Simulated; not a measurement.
The numbers below are computed, except where a source is named.
All-electron atom: Xe+ in [Ar] 3d10 4s2 4p5 4d10 5s2 5p6 (not the ground configuration).

Level of theory: scalar-relativistic Kohn-Sham, r2SCAN, spin-polarised, spherical densities, finite nucleus; open shells are filled with parallel spins first (spin-orbit coupling, left out, can overturn this in heavy ions); meta-GGA in the generalised Kohn-Sham scheme; Fermi nuclear charge, rms radius 4.7859 fm (a radial shooting solver on a logarithmic mesh with Libxc functionals).

Energy parts (hartree):
| part | energy |
|---|---|
| total | -7442.39173 |
| kinetic | 7826.52458 |
| electron-nucleus | -17976.80481 |
| Hartree | 2894.00132 |
| exchange-correlation | -186.11283 |

Orbitals (lengths in bohr, moments of r in powers of bohr; r(max) is where P^2 peaks; r(90%) holds 90 % of the orbital's charge):
orbital,occ.,eigenvalue (hartree),r(90%),r(max)
1s up,1,-1266.228,0.0480,0.01716
1s down,1,-1266.207,0.0480,0.01715
2s up,1,-198.4164,0.177,0.09690
2s down,1,-198.4112,0.177,0.09691
2p up,3,-178.0176,0.163,0.07781
2p down,3,-178.0024,0.163,0.07782
3s up,1,-41.48446,0.449,0.2785
3s down,1,-41.47475,0.449,0.2785
3p up,3,-34.85356,0.456,0.2725
3p down,3,-34.83987,0.455,0.2726
3d up,5,-25.03417,0.440,0.2262
3d down,5,-25.01846,0.440,0.2262
4s up,1,-8.17280,1.02,0.6594
4s down,1,-8.10113,1.03,0.6596
4p up,3,-6.04217,1.10,0.6902
4p down,2,-5.97448,1.10,0.6906
4d up,5,-2.91264,1.29,0.7400
4d down,5,-2.85588,1.30,0.7410
5s up,1,-1.18218,2.57,1.578
5s down,1,-1.17545,2.58,1.583
5p up,3,-0.69580,3.07,1.806
5p down,3,-0.69200,3.08,1.812

The highest occupied level is 5p down at -18.830 eV. The spin density at the nucleus is 2.939 e/bohr^3 (1s -2.502, 2s 0.963, 3s 2.293, 4s 1.153, 5s 1.033). The electron density at the nucleus is 2.806e+05 e/bohr^3 (large components only).

Run time: the run behind this took 0.18 s (wall time) on one thread (processor not recorded).
